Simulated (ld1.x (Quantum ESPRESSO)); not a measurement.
Building the PAW potential for Sc (PBEsol, scalar-relativistic).

ld1.x (Quantum ESPRESSO) 7.5 input, shortened:

```
&input
   title='Sc', zed=21., rel=1, dft='PBESOL', iswitch=3,
   config='[Ar] 3d0 4s0 4p0'
 /
 &inputp
   pseudotype=3, lpaw=.true., tm=.true., lloc=-1, rcloc=1.35,
   nlcc=.true., new_core_ps=.true., rcore=0.80,
   which_augfun='BESSEL', rmatch_augfun=1.55
 /
6
4S  1  0   0.00   0.00  1.45  2.00  0.0
4S  1  0   0.00  -1.30  1.45  2.00  0.0
3P  2  1   6.00   0.00  1.45  1.70  0.0
4P  3  1   0.00   0.00  1.45  1.70  0.0
3D  3  2   0.00   0.00  1.95  2.35  0.0
3D  3  2   0.00  -1.40  1.95  2.35  0.0
 &test
   configts(1)='3p6 3d0 4s0 4p0'
 /
```

All-electron outer shells of the reference configuration (PBEsol, scalar-relativistic, ld1.x):

| shell | level (eV) | outermost node (bohr) | outermost maximum (bohr) |
| --- | --- | --- | --- |
| 3s | -86.26 | 0.42 | 0.92 |
| 3p | -64.51 | 0.39 | 0.96 |
| 3d | -32.26 | – | 1.01 |
| 4s | -24.68 | 1.27 | 2.50 |
| 4p | -19.53 | 1.38 | 2.80 |

Task: Does the generator finish with these settings?

Result: Yes, a potential is produced.

Task: Is the overlap operator S = 1 + Σ q|β⟩⟨β| positive definite (Bessel basis up to 400 Ry)?

Result: No: its lowest eigenvalue is -0.368, in the p channel, so the generalised eigenproblem breaks down once the basis is large enough.

Its largest configuration-test error is -78 meV (3p6 3d1 4s0 4p0). Test run stopped at test 7 of 7 (negative rho), 4 before it not solved. Not counted: 3p6 3d1 4s2 4p0 (solver errors, printed error -558 eV); 3p5 3d1 4s2 4p0 (solver errors, printed error -36.0 eV); 3p6 3d0 4s2 4p0 (solver errors, printed error -13.3 eV); 1 more.

The ghost test of this file was not conclusive. Its overlap operator is not positive definite in a basis up to 400 Ry (lowest eigenvalue s -0.04, p -0.37, d -0.16), so the file is unfit for use: the generalised eigenproblem breaks down once the basis is large enough, and its test numbers describe a broken file.

Run time: the run behind this took 2.4 s of wall time on one thread (processor not recorded).
